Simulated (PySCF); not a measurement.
C₆H₅CuO, neutral, multiplicity 1. Atoms are numbered in the order given.

```xyz
13

Cu     0.0000     0.0000     0.3853
C      0.7131    -0.9815    -1.4504
C      1.1538     0.3749    -1.4504
C      0.0000     1.2132    -1.4504
C     -1.1538     0.3749    -1.4504
C     -0.7131    -0.9815    -1.4504
H      1.3539    -1.8634    -1.4691
H      2.1906     0.7118    -1.4691
H      0.0000     2.3034    -1.4691
H     -2.1906     0.7118    -1.4691
H     -1.3539    -1.8634    -1.4691
O      0.0000     0.0000     3.3210
C      0.0000     0.0000     2.1862
```
Charge 0, spin multiplicity 1.

Geometry: ωB97X-D3(BJ)/def2-SVP. The multiplicity is an assumed one; other spin states were not compared. The isomer is the one that the SMILES or the coordinates give; other isomers of the formula were not compared.

Calculation: B3LYP/def2-TZVP (PySCF).

ESP charges are fitted to the potential on shells at 1.4 to 2.0 van der Waals radii. Atomic charges (e):

| atom | ESP fit | IAO | Mulliken |
|---|---|---|---|
| Cu1 | -0.07 | 0.88 | 0.24 |
| C2 | -0.16 | -0.31 | -0.17 |
| C3 | -0.15 | -0.31 | -0.17 |
| C4 | -0.14 | -0.31 | -0.17 |
| C5 | -0.15 | -0.31 | -0.17 |
| C6 | -0.16 | -0.31 | -0.17 |
| H7 | 0.15 | 0.15 | 0.11 |
| H8 | 0.14 | 0.15 | 0.11 |
| H9 | 0.14 | 0.15 | 0.11 |
| H10 | 0.14 | 0.15 | 0.11 |
| H11 | 0.15 | 0.15 | 0.11 |
| O12 | -0.17 | -0.21 | -0.01 |
| C13 | 0.30 | 0.09 | 0.09 |
